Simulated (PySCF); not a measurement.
C₆H₁₅BrSi, SMILES `CC[Si](Br)(CC)CC`, neutral singlet in the gas phase. 

Z-matrix (Å, degrees):
```
Si
C 1 1.8838
H 2 1.1038 1 107.62
H 2 1.1061 3 105.79 1 -113.99
C 2 1.5332 3 110.56 4 -119.67
H 5 1.1013 2 111.05 3 -63.62
H 5 1.1018 6 107.70 2 -122.61
H 5 1.1022 6 107.31 7 -115.28
C 1 1.8838 2 110.91 3 -56.89
H 9 1.1038 1 107.62 2 56.89
H 9 1.1061 10 105.79 1 113.99
C 9 1.5332 10 110.56 11 119.67
H 12 1.1013 9 111.05 10 63.62
H 12 1.1018 13 107.70 9 122.61
H 12 1.1022 13 107.31 14 115.28
C 1 1.8851 2 111.91 3 177.37
H 16 1.1031 1 108.12 2 -60.42
H 16 1.1031 17 105.68 1 115.58
C 16 1.5357 17 110.70 18 119.90
H 19 1.1019 16 111.69 17 -58.42
H 19 1.1025 20 107.18 16 122.61
H 19 1.1025 20 107.18 21 114.78
Br 1 2.2745 2 107.58 3 60.50
```
Charge 0, multiplicity 1.

All levels are single points at this geometry (B3LYP-D3(BJ)/def2-SVP); Pople sets use spherical d functions. Orbital energies aren't observables, and empty levels follow the basis.

```json
[
 {"level": "B3LYP-D3(BJ)/def2-TZVP in PySCF", "HOMO (eV)": "-7.48", "LUMO (eV)": "0.38", "gap (eV)": "7.86", "dipole (D)": "2.45", "vertical IE, Delta-SCF (eV)": "9.37"},
 {"level": "PBE-D3(BJ)/def2-TZVP in PySCF", "HOMO (eV)": "-6.45", "LUMO (eV)": "-0.17", "gap (eV)": "6.28", "dipole (D)": "2.40", "vertical IE, Delta-SCF (eV)": "–"},
 {"level": "PBE/6-31G* in PySCF", "HOMO (eV)": "-6.27", "LUMO (eV)": "0.05", "gap (eV)": "6.32", "dipole (D)": "2.71", "vertical IE, Delta-SCF (eV)": "–"},
 {"level": "SVWN5/6-31G* in PySCF", "HOMO (eV)": "-6.35", "LUMO (eV)": "-0.17", "gap (eV)": "6.18", "dipole (D)": "2.78", "vertical IE, Delta-SCF (eV)": "–"},
 {"level": "HF/6-31G* in PySCF", "HOMO (eV)": "-10.60", "LUMO (eV)": "4.61", "gap (eV)": "15.21", "dipole (D)": "2.88", "vertical IE, Delta-SCF (eV)": "9.62"},
 {"level": "HF/STO-3G in PySCF", "HOMO (eV)": "-7.84", "LUMO (eV)": "9.22", "gap (eV)": "17.06", "dipole (D)": "2.81", "vertical IE, Delta-SCF (eV)": "–"}
]
```
